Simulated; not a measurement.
`CC(C)[NH][Ga]([Cl])[Cl]` + HI → `CC(C)I` + `[NH2][Ga]([Cl])[Cl]`  (substitution at a C–N bond)

Program: an electronic-structure code. Geometries: PBE0-D4/def2-TZVP. ΔE: electronic, gas phase. CCSD(T)/CBS is the MP2 limit (def2-TZVPP, def2-QZVPP) plus CCSD(T) − MP2 in def2-TZVPP, frozen cores. DFT in def2-TZVPP. Elements past krypton have def2 core potentials. For Ga, I outer-core shells are correlated without core-valence functions, which leaves a few kJ/mol of doubt a bond. Scalar relativity is left out up to krypton. Each species was taken in one conformer, which may not be the lowest.

`CC(C)[NH][Ga]([Cl])[Cl]`:

```xyz
15

C     1.082    1.001   -0.902
C    -0.074    0.431   -0.093
C    -1.397    0.593   -0.827
N     0.165   -0.962    0.249
Ga    0.331   -1.658    1.891
Cl    0.177   -0.401    3.601
Cl    0.682   -3.736    2.169
H     2.021    0.910   -0.352
H     1.190    0.462   -1.848
H     0.917    2.056   -1.135
H    -0.137    0.984    0.850
H    -2.224    0.212   -0.224
H    -1.592    1.643   -1.059
H    -1.382    0.039   -1.771
H     0.242   -1.575   -0.549
```

HI:

Cartesian coordinates in Å:
```
I -0.185 0.661 -0.420
H 0.185 -0.661 0.420
```

`CC(C)I`:

Cartesian coordinates in Å:
```
C -0.042 -0.488 1.202
C -0.117 0.524 0.084
C 0.384 -0.002 -1.240
I -2.166 1.208 -0.137
H -0.404 -0.080 2.145
H -0.627 -1.380 0.965
H 1.001 -0.795 1.338
H 0.403 1.442 0.358
H -0.187 -0.877 -1.557
H 0.324 0.751 -2.026
H 1.432 -0.303 -1.132
```

`[NH2][Ga]([Cl])[Cl]`:

Cartesian coordinates in Å:
```
N 0.069 -0.938 -0.517
Ga -0.038 0.619 0.361
Cl 1.567 2.008 0.296
Cl -1.761 1.097 1.508
H 0.847 -1.184 -1.103
H -0.684 -1.603 -0.546
```

```json
{"level": "r2SCAN-D4", "ΔE (kJ/mol)": "-25.9"}
{"level": "MP2/def2-TZVPP", "ΔE (kJ/mol)": "-30.4"}
{"level": "HF/def2-QZVPP", "ΔE (kJ/mol)": "-23.9"}
{"level": "MP2/CBS(def2)", "ΔE (kJ/mol)": "-38.6"}
```

(1) What does CCSD(T)/CBS give? (Estimate.)

Largest T1 diagnostic among the species: 0.011.

Results:

(1) The calculation gave: -30.1 kJ/mol. The listed levels differ from it by 4.2, -0.3, 6.2, -8.5 kJ/mol.

The D4 term adds +4.1 kJ/mol with B3LYP and +3.2 kJ/mol with PBE0; it sums over pairs of atoms, weighted by their polarisabilities, and B3LYP, whose exchange is more repulsive, gets the larger term. From BLYP to BHLYP (50 % exact exchange), in def2-TZVPP and without D4, ΔE moves by +5.1 kJ/mol.

B3LYP here is the variant with VWN-RPA as its local correlation; programs differ in this.

CCSD(T)/CBS has its own doubt, a few kJ/mol and more with outer-core shells, so smaller differences from it don't rank the levels.

Wall-clock times of runs on species here (2 to 15 atoms): PBE0-D4/def2-TZVPP single point (4 runs), 0.35 to 13 s each on 2 to 4 threads, plus one NVIDIA H100 GPU for one of the runs; r2SCAN-D4/def2-TZVPP single point (4 runs), 0.8 to 12 s each on 2 to 4 threads, plus one NVIDIA H100 GPU for one of the runs; PBE0-D4/def2-TZVP relaxation (4 runs), 2 to 79 s each on 2 to 4 threads, plus one NVIDIA H100 GPU for one of the runs; PBE0-D4/def2-TZVP vibrational analysis (4 runs), 3.6 s to 4.8 min each on 2 to 4 threads, plus one NVIDIA H100 GPU for one of the runs. They ran on various AMD EPYC and Arm Neoverse processors (where recorded). Some hosts and some GPUs were shared with other jobs. The program was a development build.
